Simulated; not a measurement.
## Molecular dynamics of BClFH$_{3}$OS

input.yaml

```yaml
crystal:
  periodic: [false, false, false]
  atoms:
    - { symbol: B, position_ang: [0.094832, 0.22388, 0.124302] }
    - { symbol: Cl, position_ang: [-0.301895, -0.59776, 2.148483] }
    - { symbol: F, position_ang: [1.404082, 0.043308, -0.096938] }
    - { symbol: O, position_ang: [-0.801299, -0.298827, -0.759456] }
    - { symbol: H, position_ang: [-1.736166, -0.191276, -0.52148] }
    - { symbol: S, position_ang: [-0.274933, 2.111739, 0.826827] }
    - { symbol: H, position_ang: [1.030916, 2.353735, 1.130582] }
    - { symbol: H, position_ang: [-0.414636, 0.985302, 1.989382] }
basis:
  gaussian: { orbitals: def2-SVP }
hamiltonian:
  xc: pbe
md:
  timestep: 0.5
  n_steps: 200
  ensemble: nve
  temperature: 100.0
  initial_velocities: maxwell_boltzmann
  seed: 5354
```

Launched with:

```bash
$ dft run input.yaml --threads 2 --pin off --max-ram 3072MiB --backend cpu --events-out ev --progress --plain --runs-dir out
```

It starts at the highest image of a converged band. Of that band: The profile has 2 maxima (images 3, 5) with wells between them (image 4): this band takes more than one step, which may be the mechanism or a detour left from its start path. A vibrational analysis at the climbing image gives one clearly imaginary mode, 607i cm⁻¹: a first-order saddle point.

Output, in part (one step line in 7, the closing report, with atoms numbered from 0):

```
md step     0: t =     0.00 fs  T =   100.0 K  F+E_penalty+E_count = -28823.28781445 eV  E_kin = 0.077556 eV  conserved = -28823.21025845 eV  (27 SCF iters)
md step     7: t =     3.50 fs  T =    58.0 K  F+E_penalty+E_count = -28823.25486584 eV  E_kin = 0.044976 eV  conserved = -28823.20988983 eV  (26 SCF iters)
md step    14: t =     7.00 fs  T =    52.9 K  F+E_penalty+E_count = -28823.25108700 eV  E_kin = 0.041032 eV  conserved = -28823.21005514 eV  (27 SCF iters)
md step    21: t =    10.50 fs  T =    39.3 K  F+E_penalty+E_count = -28823.24040012 eV  E_kin = 0.030499 eV  conserved = -28823.20990120 eV  (23 SCF iters)
md step    28: t =    14.00 fs  T =    66.7 K  F+E_penalty+E_count = -28823.26180667 eV  E_kin = 0.051694 eV  conserved = -28823.21011316 eV  (26 SCF iters)
md step    35: t =    17.50 fs  T =    64.2 K  F+E_penalty+E_count = -28823.25996336 eV  E_kin = 0.049822 eV  conserved = -28823.21014159 eV  (26 SCF iters)
md step    42: t =    21.00 fs  T =    28.8 K  F+E_penalty+E_count = -28823.23229939 eV  E_kin = 0.022364 eV  conserved = -28823.20993502 eV  (28 SCF iters)
md step    49: t =    24.50 fs  T =    34.6 K  F+E_penalty+E_count = -28823.23691970 eV  E_kin = 0.026864 eV  conserved = -28823.21005586 eV  (27 SCF iters)
md step    56: t =    28.00 fs  T =    36.0 K  F+E_penalty+E_count = -28823.23775106 eV  E_kin = 0.027916 eV  conserved = -28823.20983467 eV  (26 SCF iters)
md step    63: t =    31.50 fs  T =    90.0 K  F+E_penalty+E_count = -28823.27998944 eV  E_kin = 0.069779 eV  conserved = -28823.21021042 eV  (26 SCF iters)
md step    70: t =    35.00 fs  T =    79.0 K  F+E_penalty+E_count = -28823.27118689 eV  E_kin = 0.061299 eV  conserved = -28823.20988824 eV  (27 SCF iters)
md step    77: t =    38.50 fs  T =   137.1 K  F+E_penalty+E_count = -28823.31650220 eV  E_kin = 0.106316 eV  conserved = -28823.21018663 eV  (26 SCF iters)
md step    84: t =    42.00 fs  T =   161.8 K  F+E_penalty+E_count = -28823.33540603 eV  E_kin = 0.125487 eV  conserved = -28823.20991944 eV  (25 SCF iters)
md step    91: t =    45.50 fs  T =   243.1 K  F+E_penalty+E_count = -28823.39857272 eV  E_kin = 0.188536 eV  conserved = -28823.21003669 eV  (26 SCF iters)
md step    98: t =    49.00 fs  T =   315.2 K  F+E_penalty+E_count = -28823.45452814 eV  E_kin = 0.244452 eV  conserved = -28823.21007661 eV  (26 SCF iters)
md step   105: t =    52.50 fs  T =   363.3 K  F+E_penalty+E_count = -28823.49181045 eV  E_kin = 0.281768 eV  conserved = -28823.21004249 eV  (25 SCF iters)
md step   112: t =    56.00 fs  T =   415.2 K  F+E_penalty+E_count = -28823.53225110 eV  E_kin = 0.321994 eV  conserved = -28823.21025743 eV  (25 SCF iters)
md step   119: t =    59.50 fs  T =   418.4 K  F+E_penalty+E_count = -28823.53447725 eV  E_kin = 0.324473 eV  conserved = -28823.21000386 eV  (26 SCF iters)
md step   126: t =    63.00 fs  T =   445.2 K  F+E_penalty+E_count = -28823.55533624 eV  E_kin = 0.345251 eV  conserved = -28823.21008507 eV  (26 SCF iters)
md step   133: t =    66.50 fs  T =   466.3 K  F+E_penalty+E_count = -28823.57165944 eV  E_kin = 0.361660 eV  conserved = -28823.20999964 eV  (26 SCF iters)
md step   140: t =    70.00 fs  T =   529.9 K  F+E_penalty+E_count = -28823.62105350 eV  E_kin = 0.410973 eV  conserved = -28823.21008030 eV  (26 SCF iters)
md step   147: t =    73.50 fs  T =   592.7 K  F+E_penalty+E_count = -28823.66969776 eV  E_kin = 0.459647 eV  conserved = -28823.21005029 eV  (25 SCF iters)
md step   154: t =    77.00 fs  T =   665.9 K  F+E_penalty+E_count = -28823.72653459 eV  E_kin = 0.516413 eV  conserved = -28823.21012164 eV  (26 SCF iters)
md step   161: t =    80.50 fs  T =   724.0 K  F+E_penalty+E_count = -28823.77153566 eV  E_kin = 0.561513 eV  conserved = -28823.21002314 eV  (26 SCF iters)
md step   168: t =    84.00 fs  T =   797.5 K  F+E_penalty+E_count = -28823.82872172 eV  E_kin = 0.618526 eV  conserved = -28823.21019528 eV  (26 SCF iters)
md step   175: t =    87.50 fs  T =   822.9 K  F+E_penalty+E_count = -28823.84825879 eV  E_kin = 0.638193 eV  conserved = -28823.21006625 eV  (26 SCF iters)
md step   182: t =    91.00 fs  T =   832.8 K  F+E_penalty+E_count = -28823.85603632 eV  E_kin = 0.645909 eV  conserved = -28823.21012753 eV  (25 SCF iters)
md step   189: t =    94.50 fs  T =   810.2 K  F+E_penalty+E_count = -28823.83842535 eV  E_kin = 0.628357 eV  conserved = -28823.21006867 eV  (25 SCF iters)
md step   196: t =    98.00 fs  T =   778.3 K  F+E_penalty+E_count = -28823.81358289 eV  E_kin = 0.603604 eV  conserved = -28823.20997914 eV  (26 SCF iters)
md step   200: t =   100.00 fs  T =   772.0 K  F+E_penalty+E_count = -28823.80871152 eV  E_kin = 0.598734 eV  conserved = -28823.20997773 eV  (29 SCF iters)
Total energy: -28823.80874112 eV, -1059.2554337568 hartree
Atom 0 at     0.160223     0.561910    -0.195887 Å, force     0.144937     0.644886    -0.826984 eV/Å
Atom 1 at    -0.375347    -0.968936     2.654831 Å, force    -0.014471     0.942358    -0.337936 eV/Å
Atom 2 at     1.438840     0.178085    -0.258820 Å, force    -0.239043    -0.130201     0.163265 eV/Å
Atom 3 at    -0.780953    -0.080503    -0.936807 Å, force     0.264624    -0.194182     0.509329 eV/Å
Atom 4 at    -1.643637     0.330099    -0.768647 Å, force    -0.328798    -0.058260    -0.216073 eV/Å
Atom 5 at    -0.252091     2.219608     0.570188 Å, force     0.833899    -0.301374     0.327713 eV/Å
Atom 6 at     1.084773     2.506989     0.820584 Å, force    -0.667952    -0.088963    -0.010736 eV/Å
Atom 7 at    -0.383595     0.303043     2.201296 Å, force     0.006803    -0.814263     0.391423 eV/Å
Dipole moment:    -0.192207     0.454057    -0.082079 e Å
```

All steps were run. The conserved energy stayed within 0.056 meV per atom of its start (net change 0.035 meV per atom), so the integration is sound. The kinetic energy rose, since the run started high on the potential surface and went downhill. It ends in pieces (BFH2OS + ClH), so much of that is their flight and rotation, not heat. A run of 0.1 ps of so small a system gives no equilibrium averages. The orbitals stay closed-shell, which can raise the energy where a bond breaks towards radicals; this wasn't checked here.

Between its relaxed ends the band would form B1–S6, Cl2–H8 and break B1–Cl2, S6–H8. These pairs go: B1–S6 2.05 → 1.87 Å, Cl2–H8 1.60 → 1.35 Å, B1–Cl2 2.22 → 3.28 Å, S6–H8 1.62 → 2.52 Å. In the last frame they stand as after the step (other bonds may differ from the relaxed reactants and products). It ends as BFH2OS + ClH. Pairs count as bonded within 1.25 times the sum of covalent radii (0.12 Å more for H–H).

Last frame:

```xyz
8
Properties=species:S:1:pos:R:3
B 0.160 0.562 -0.196
Cl -0.375 -0.969 2.655
F 1.439 0.178 -0.259
O -0.781 -0.081 -0.937
H -1.644 0.330 -0.769
S -0.252 2.220 0.570
H 1.085 2.507 0.821
H -0.384 0.303 2.201
```

Time of the run: 4.7 min on 2 threads of Arm Neoverse V1, with other jobs on the host, peak memory 0.12 GiB.
